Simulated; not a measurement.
**Relaxing a trial structure of CH4FGeIn**

The starting geometry of this gas-phase singlet was optimised with GFN2-xTB.

```xyz
8

C    -0.2451    0.3983   -1.6540
F    -1.3764    0.7105    1.0527
Ge   -1.2534   -0.8714   -0.3941
In    0.8768    0.7895    1.5382
H    -0.3841    0.0842   -2.6889
H    -0.6578    1.4035   -1.5552
H     0.8301    0.4407   -1.4599
H     0.3657   -1.3986    0.5161
```

Task: Predict what it relaxes into with r2SCAN-D4/def2-SVP.

Result: New bonds form, giving a structure with F2 bridging Ge3 and In4, H8 bridging Ge3 and In4, given below by its coordinates. Contacts that close: F2–Ge3 (2.15 → 1.96 Å), F2–In4 (2.31 → 2.22 Å), Ge3–H8 (1.93 → 1.69 Å), In4–H8 (2.47 → 2.16 Å).

The energy falls by 0.51 eV over 13 steps:

```csv
step,E − E(last) (eV)
1,0.513
2,0.090
4,0.046
5,0.035
6,0.025
8,0.004
9,0.001
10,0.000
12,0.000
13,0.000
```

Final geometry (Å):

```xyz
8

C    -0.2763    0.4427   -1.6100
F    -1.1203    0.7343    1.0770
Ge   -1.2981   -0.6800   -0.2709
In    1.0358    0.3646    1.4445
H     0.0126   -0.1855   -2.4706
H    -0.9522    1.2294   -1.9837
H     0.6400    0.9558   -1.2570
H     0.1145   -1.3046    0.4256
```

The end wasn't checked by frequencies. Atoms past krypton carry core potentials, without spin–orbit terms. Run with an electronic-structure code, 39 s on 2 threads of Intel(R) Xeon(R) Platinum 8488C (Sapphire Rapids), with other jobs on the host.
